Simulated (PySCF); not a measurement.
Species: Mo(C2H2)(CO)5, C7H2MoO5 (singlet state).
SMILES: `[O+]#[C-]->[Mo]1(<-[C-]#[O+])(<-[C-]#[O+])(<-[C-]#[O+])(<-[C-]#[O+])<-[CH]#[CH]->1`

The closed-shell ground state was solved at several levels (PySCF, density fitting, gas phase). Isolated species at its PBE0-D3(BJ)/def2-SVP geometry, gas phase. Atoms past krypton carry effective core potentials; spin–orbit coupling is left out.

```json
{"level": "wB97X-D/pcSseg-1 (def2-TZVP on Mo)", "basis functions": "254", "total energy (Eh)": "-712.0584", "HOMO (eV)": "-7.97", "LUMO (eV)": "-0.01", "gap (eV)": "7.96", "dipole (D)": "2.65"}
{"level": "PBE0/pcSseg-1 (def2-TZVP on Mo)", "basis functions": "254", "total energy (Eh)": "-711.5628", "HOMO (eV)": "-6.39", "LUMO (eV)": "-1.71", "gap (eV)": "4.68", "dipole (D)": "2.65"}
```

Question: What might CAM-B3LYP/def2-SVPD (305 basis functions) give for the same quantities?

Answer: Total energy -711.5326 Eh, HOMO -7.44 eV, LUMO -0.65 eV, gap 6.79 eV, dipole 2.63 D.

Question: Over all these levels, which gives the widest orbital gap and which the narrowest?

Answer: wB97X-D/pcSseg-1 (def2-TZVP on Mo) (range-separated hybrid) has the widest, 7.96 eV, and PBE0/pcSseg-1 (def2-TZVP on Mo) (global hybrid, 25 % exact exchange) the narrowest, 4.68 eV. The two share the basis. From the narrowest to the widest the HOMO moves by -1.58 eV and the LUMO by +1.70 eV.

Question: How far do the dipole and the HOMO energy spread over the levels?

Answer: The dipole runs from 2.63 to 2.65 D (mean 2.64 D) and the HOMO from -7.97 to -6.39 eV.

Note: wB97X-D ran without an empirical dispersion term, which enters the total energy and its gradient alone.

Wall-clock times with 15 atoms in the input: PBE0/pcSseg-1 Mo:def2-TZVP NMR shielding, 3 min; wB97X-D/pcSseg-1 Mo:def2-TZVP NMR shielding, 3.2 min; TDDFT CAM-B3LYP/def2-SVPD, 20 min. They ran on one thread of AMD EPYC. This isn't a like-for-like benchmark. The hosts were shared with other jobs, which can slow a run.
